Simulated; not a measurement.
A set of 12 reactions (redistribution), with CCSD(T)/CBS values in kJ/mol:

| reaction | ΔE |
| --- | --- |
| `[OH][Ga]([Cl])[O][SiH3]` + `C[O][Zn][NH2]` → `C[O][Ga]([OH])[Cl]` + `[NH2][Zn][O][SiH3]` | -18.2 |
| `C#[C][In]([CH3])[C]#C` + `[SiH3]/C=C/I` → `C#[C][In]([CH3])[I]` + `C#C/C=C\[SiH3]` | -156.4 |
| `F[CH2][GaH][I]` + `C[SiH](F)S` → `F[CH2][GaH][SH]` + `C[SiH](F)I` | 12.9 |
| `F[SiH]([GaH2])[SeH]` + `C=N[SiH](N)O` → `C=N[SiH](O)[GaH2]` + `N[SiH](F)[SeH]` | 16.2 |
| `F[CH2][GaH][I]` + `F[SiH](F)Cl` → `F[CH2][GaH][F]` + `F[SiH](Cl)I` | 118.8 |
| `FC(S)NP` + `B[SiH2]F` → `F[SiH2]P` + `BNC(F)S` | -197.4 |
| `F[SiH2]C[SiH](F)F` + `[SiH3]CO[SiH2]Cl` → `F[SiH](F)O[SiH2]Cl` + `F[SiH2]CC[SiH3]` | -168.9 |
| `C[SiH2][SiH](Cl)Cl` + `[CH3][Ge]([CH3])([CH3])[F]` → `C[SiH2][SiH](F)Cl` + `[CH3][Ge]([CH3])([CH3])[Cl]` | -50.1 |
| `F[SiH2]C[SiH](F)F` + `C=CC[SiH3]` → `F[SiH](F)C[SiH3]` + `C=CC[SiH2]F` | -0.3 |
| `BN(C=C)[SiH2]C` + `C=C[Te][GeH3]` → `C=C[Te][SiH2]C` + `B[N]([GeH3])C=C` | 37.3 |
| `C[Se][Se]C` + `C#[C][Ti]([OH])([F])[F]` → `C[Se][Ti]([OH])([F])[F]` + `C#C[Se]C` | -21.8 |
| `C[O][Sn]([Cl])([Cl])[Cl]` + `CB[SiH](O)[SiH3]` → `C[O][Sn]([OH])([Cl])[Cl]` + `CB[SiH]([SiH3])Cl` | 35.2 |

Isolated molecules relaxed with PBE0-D4/def2-TZVP; ΔE leaves out vibrations. CCSD(T)/CBS is the MP2 limit (def2-TZVPP, def2-QZVPP) plus CCSD(T) − MP2 in def2-TZVPP, frozen cores. Double bonds are as drawn, so ΔE can hold a change between cis and trans. DFT in def2-TZVPP. B3LYP here is the variant with VWN-RPA as its local correlation; programs differ in this. Elements past krypton have def2 core potentials. For Ga, Ge, I, In, Se, Sn, Te, Ti outer-core shells are correlated without core-valence functions, which leaves a few kJ/mol of doubt a bond. Scalar relativity is left out up to krypton. Each species was taken in one conformer, which may not be the lowest.

Give the mean, mean absolute and largest difference (level minus CCSD(T)/CBS, kJ/mol) for: PBE-D4, PBE0-D4, ωB97X-V, ωB97M-V, B2PLYP, PBE, PBE0, B3LYP, HF/def2-TZVPP, SCS-MP2/def2-TZVPP, CCSD/def2-TZVPP, SCS-MP2/def2-QZVPP, MP2/CBS(def2), CCSD/CBS(def2). (Best estimate.)

Computed: 
```tsv
level	mean	mean absolute	largest
PBE-D4	-0.2	5.5	18.3
PBE0-D4	-0.2	4.0	-14.0
ωB97X-V	1.4	3.3	9.0
ωB97M-V	1.5	2.5	6.9
B2PLYP	0.5	2.4	-5.3
PBE	0.4	5.4	20.7
PBE0	0.3	4.0	-12.5
B3LYP	2.0	4.0	10.2
HF/def2-TZVPP	4.8	10.5	21.5
SCS-MP2/def2-TZVPP	0.4	2.3	8.4
CCSD/def2-TZVPP	1.9	2.7	7.1
SCS-MP2/def2-QZVPP	-0.2	1.7	-3.8
MP2/CBS(def2)	-2.7	2.7	-9.9
CCSD/CBS(def2)	0.9	2.1	6.3
```

The largest T1 diagnostic in the set is 0.023, for `C#[C][Ti]([OH])([F])[F]` (customary mark 0.02).

CCSD(T)/CBS is a level of theory with its own doubt, and the functionals carry their triple-zeta basis error, so these figures describe this set and don't rank the functionals.

Wall times of runs on species here (5 to 16 atoms): PBE-D4/def2-TZVPP single point (46 runs), 0.8 to 9.5 s each on 2 to 4 threads, plus one NVIDIA H100 GPU for 5 of the runs; wB97X-V/def2-TZVPP single point (46 runs), 2 to 16 s each on 2 to 4 threads, plus one NVIDIA H100 GPU for 5 of the runs; MP2/def2-QZVPP single point (44 runs), 2.4 to 50 s each on 2 to 4 threads, plus one NVIDIA H100 GPU for 9 of the runs; PBE0-D4/def2-TZVP vibrational analysis (31 runs), 31 s to 5.8 min each on 2 to 4 threads, plus one NVIDIA H100 GPU for 4 of the runs. They ran on various AMD EPYC, Arm Neoverse and Intel Xeon processors (where recorded). Some hosts and some GPUs were shared, so the times are rough. The program was a development build.
